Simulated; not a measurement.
Basis sets compared for Yb(fmdH)3 (C₃H₉N₆Yb). The state is a doublet with charge 0. Geometry PBE-D4/def2-SVP. The program on 4 threads of Arm Neoverse V1 on a shared host; times are rough, and most runs start from earlier orbitals.

```xyz
19

Yb   -0.005    0.177    0.060
N    -0.726   -1.376    1.679
C     0.393   -2.092    1.552
N     1.412   -1.533    0.906
H    -1.490   -1.880    2.136
H     0.464   -3.131    1.961
H     2.210   -2.159    0.772
N    -1.188    2.156    0.589
C    -0.073    2.795    0.942
N     1.076    2.126    0.856
H    -2.033    2.729    0.643
H    -0.101    3.856    1.298
H     1.892    2.654    1.170
N    -1.353   -0.737   -1.670
C    -0.319   -0.740   -2.507
N     0.763   -0.041   -2.157
H    -2.118   -1.353   -1.955
H    -0.347   -1.322   -3.463
H     1.542   -0.128   -2.813
```

In the def2 sets Yb takes a core potential; there is no spin–orbit coupling. With an open 4f shell the SCF may have ended on a state above the lowest.

| level | functions | energy (Eh) | HOMO (eV) | LUMO (eV) | wall time |
| --- | --- | --- | --- | --- | --- |
| PBE-D4/def2-SVP | 252 | -1607.1129 | -4.60 | -4.27 | 17 s |
| PBE0-D4/def2-SVP | 252 | -1606.7559 | -5.87 | -2.36 | 72 s |

Question: Estimate the rows for PBE-D4/def2-TZVP, PBE0-D4/def2-TZVP.

Answer: 
```tsv
level	functions	energy (Eh)	HOMO (eV)	LUMO (eV)	wall time
PBE-D4/def2-TZVP	429	-1607.6993	-4.87	-4.53	39 s
PBE0-D4/def2-TZVP	429	-1607.3326	-6.08	-2.33	2.6 min
```
